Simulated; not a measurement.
Reactions of ClH5NOSbSi, SMILES `N[Si](O)(Cl)[SbH2]`.

Gas-phase electronic energies from the program, PBE0-D4/def2-TZVP geometries. CBS: MP2 limit from def2 TZ/QZ plus the TZ coupled-cluster correction, frozen cores. This one scheme is used for every species. Elements past krypton have def2 core potentials. For Br, Ge, Sb outer-core shells are correlated without core-valence functions, which leaves a few kJ/mol of doubt a bond. Scalar relativity is left out up to krypton. Each species was taken in one conformer, which may not be the lowest.

(1) Order these by ΔE at CCSD(T)/CBS, lowest first. (An estimate is asked.)
A. `N[Si](O)(Cl)[SbH2]` + `C=CC(C)C` → `C=C[Si](N)(O)Cl` + `C[CH](C)[SbH2]`
B. `N[Si](O)(Cl)[SbH2]` + `C=NCC` → `C=[N][SbH2]` + `CC[Si](N)(O)Cl`
C. `N[Si](O)(Cl)[SbH2]` + HBr → `N[Si](O)(Cl)Br` + `[SbH3]`
D. `N[Si](O)(Cl)[SbH2]` + `CO[SiH](N)F` → `N[SiH](F)[O][SbH2]` + `C[Si](N)(O)Cl`
E. `N[Si](O)(Cl)[SbH2]` + HCl → `[Cl][SbH2]` + `N[SiH](O)Cl`
F. `N[Si](O)(Cl)[SbH2]` → `N[Si]Cl` + `[OH][SbH2]`
G. `N[Si](O)(Cl)[SbH2]` + `C=[CH][GeH3]` → `[GeH3][SbH2]` + `C=C[Si](N)(O)Cl`
H. `N[Si](O)(Cl)[SbH2]` + `C[SiH2]CF` → `N[SiH](O)[SbH2]` + `C[SiH](Cl)CF`

Largest T1 diagnostic: 0.015, for `C=[N][SbH2]`.

Answers

(1) D (-0.96 eV), C (-0.66 eV), G (-0.40 eV), E (-0.29 eV), B (0.00 eV), H (+0.11 eV), A (+0.25 eV), F (+2.85 eV).

Wall-clock times of runs on species here: PBE0-D4/def2-TZVP vibrational analysis (20 runs), 1.5 s to 3.6 min each. They ran on 2 to 4 threads of various AMD EPYC and Arm Neoverse processors (where recorded), plus one NVIDIA H100 GPU for 2 of the runs. Some shared hosts and GPUs; development build.
